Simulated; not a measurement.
Final energies of PtN in kcal/mol relative to the state "doublet", each level at its own relaxed geometry (unnamed code in def2-TZVP with def2 ECPs; the program runs unrestricted). An optimiser finds the nearest stationary point, so a lower structure may exist.

The multiplicity alone is fixed; the levels may sit in different spatial states of the open shells. CCSD(T) was run as well and is left out as doubtful (T1 = 0.051).

The structure taken as zero, at PBE0/def2-TZVP with def2 ECPs:

```xyz
2

Pt    -0.0214    -0.0157    -0.8366
N      0.0214     0.0157     0.8366
```
Charge 0, spin multiplicity 2.

| state | ends at PBE0 as | PBE | r2SCAN | B3LYP (VWN5) | PBE0 |
|---|---|---|---|---|---|
| doublet | bonds of the start (C∞v) | 0.0 | 0.0 | 0.0 | 0.0 |
| quartet | bonds of the start (C∞v) | 11.8 | 7.4 | 6.4 | … |
| sextet | bonds of the start (C∞v) | 86.2 | 71.1 | 72.2 | … |

Task: Estimate the withheld PBE0 energies.

Result: 
- quartet, PBE0: 3.9
- sextet, PBE0: 68.1

Spin–orbit coupling is left out, which matters for heavy atoms.
